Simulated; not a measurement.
A set of 12 reactions (redistribution), with CCSD(T)/CBS values in kJ/mol:

```
                                                                                                               reaction     ΔE
                            `[CH3][W]([CH3])(=[O])=[O]` + `[OH][Cd][SH]` → `[CH3][W](=[O])(=[O])[OH]` + `[CH3][Cd][SH]`  -99.6
                              `[F][W](=[S])(=[S])[Cl]` + `[CH3][AlH][S]C` → `[CH3][W](=[S])(=[S])[Cl]` + `C[S][AlH][F]`  -76.0
                                                                  `BB(C)F` + `N[Si]1(O)CN1` → `B[Si]1(O)CN1` + `CB(N)F`  -66.1
`C[N](C)[Zr]([Cl])([N](C)C)[N](C)C` + `[OH][In]([Cl])[Br]` → `C[N](C)[Zr]([Cl])([Br])[N](C)C` + `C[N](C)[In]([OH])[Cl]`   10.9
                                                            `C[CH2][Cd][Cl]` + `COB(F)Br` → `C[O][Cd][Cl]` + `CCB(F)Br`  116.6
                                   `O[SiH]([SiH3])Cl` + `[CH3][SnH]([OH])[SH]` → `C[SiH2][SiH](O)Cl` + `[OH][SnH2][SH]`    0.3
                                    `[CH3][AlH][B](C)F` + `F[SiH2][NH][AlH2]` → `CB(F)[SiH2]F` + `[CH3][AlH][NH][AlH2]`  -36.5
                                      `C[SiH]1[O][AlH]1` + `[F][Mg][O][SiH3]` → `[SiH3][SiH]1[O][AlH]1` + `C[O][Mg][F]`  224.0
                                                `C[CH2][Cd][Cl]` + `C[S][Ge][NH2]` → `C[S][Cd][Cl]` + `C[CH2][Ge][NH2]`   17.7
                                                  `CC[O][Ga]([F])[Cl]` + `CC(C)BS` → `CC[O][Ga]([CH3])[F]` + `CC(Cl)BS`  108.0
                              `BN([SiH3])[SiH2]F` + `[SiH3][SiH2][GaH2]` → `B[SiH2][SiH3]` + `F[SiH2][N]([SiH3])[GaH2]`   91.0
                                                  `N[SiH](S)CCl` + `[CH3][Cd][Cl]` → `S[SiH](Cl)CCl` + `[CH3][Cd][NH2]`  105.8
```

Program: an electronic-structure code. Geometries: PBE0-D4/def2-TZVP. ΔE: electronic, gas phase. CCSD(T)/CBS is the MP2 limit (def2-TZVPP, def2-QZVPP) plus CCSD(T) − MP2 in def2-TZVPP, frozen cores. This one scheme is used for every species. DFT in def2-TZVPP. B3LYP here is the variant with VWN-RPA as its local correlation; programs differ in this. def2 core potentials past Kr. For Br, Cd, Ga, Ge, In, Mg, Sn, W, Zr outer-core shells are correlated without core-valence functions, which leaves a few kJ/mol of doubt a bond. Scalar relativity is left out up to krypton. One conformer a species, not always the lowest.

Task: Give the mean, mean absolute and largest difference (level minus CCSD(T)/CBS, kJ/mol) for: PBE-D4, PBE0-D4, B3LYP-D4, ωB97X-V, ωB97M-V, B3LYP, HF/def2-TZVPP, MP2/def2-TZVPP, CCSD/def2-TZVPP, CCSD(T)/def2-TZVPP, MP2/def2-QZVPP, SCS-MP2/def2-QZVPP, HF/CBS(def2), CCSD/CBS(def2). (Estimate.)

Result: The calculation gave: 
| level | mean | mean absolute | largest |
| --- | --- | --- | --- |
| PBE-D4 | -1.6 | 11.5 | -32.5 |
| PBE0-D4 | 0.2 | 7.9 | -22.2 |
| B3LYP-D4 | 1.0 | 6.9 | 15.1 |
| ωB97X-V | 0.6 | 5.6 | 17.3 |
| ωB97M-V | 1.8 | 4.7 | 13.8 |
| B3LYP | 1.3 | 6.5 | 17.7 |
| HF/def2-TZVPP | 4.9 | 10.7 | 32.9 |
| MP2/def2-TZVPP | 1.1 | 6.4 | 13.9 |
| CCSD/def2-TZVPP | 0.8 | 2.7 | 10.2 |
| CCSD(T)/def2-TZVPP | 0.3 | 3.2 | 6.6 |
| MP2/def2-QZVPP | 0.9 | 5.4 | 13.0 |
| SCS-MP2/def2-QZVPP | 1.1 | 3.7 | 9.9 |
| HF/CBS(def2) | 5.1 | 11.0 | 32.6 |
| CCSD/CBS(def2) | 0.5 | 2.2 | 5.1 |

The largest T1 diagnostic in the set is 0.023, for `[CH3][W]([CH3])(=[O])=[O]` (customary mark 0.02).

CCSD(T)/CBS is a level of theory with its own doubt, and the functionals carry their triple-zeta basis error, so these figures describe this set and don't rank the functionals.

Wall times of runs on species here (5 to 29 atoms): PBE-D4/def2-TZVPP single point (47 runs), 0.6 to 9.6 s each on 2 to 11 threads, plus one NVIDIA H100 GPU for 6 of the runs; B3LYP-D4/def2-TZVPP single point (47 runs), 0.85 to 23 s each on 2 to 11 threads, plus one NVIDIA H100 GPU for 6 of the runs; B97M-V/def2-TZVPP single point (37 runs), 1.8 to 18 s each on 2 to 11 threads, plus one NVIDIA H100 GPU for 3 of the runs; MP2/def2-QZVPP single point (44 runs), 2.5 to 39 s each on 2 to 11 threads, plus one NVIDIA H100 GPU for 6 of the runs; PBE0-D4/def2-TZVP relaxation (47 runs), 5.5 s to 3.7 min each on 2 to 11 threads, plus one NVIDIA H100 GPU for 7 of the runs; PBE0-D4/def2-TZVP vibrational analysis (35 runs), 15 s to 4.1 min each on 2 to 4 threads, plus one NVIDIA H100 GPU for one of the runs. They ran on various AMD EPYC, Arm Neoverse and Intel Xeon processors (where recorded). Some hosts and some GPUs were shared, so the times are rough. The program was a development build.
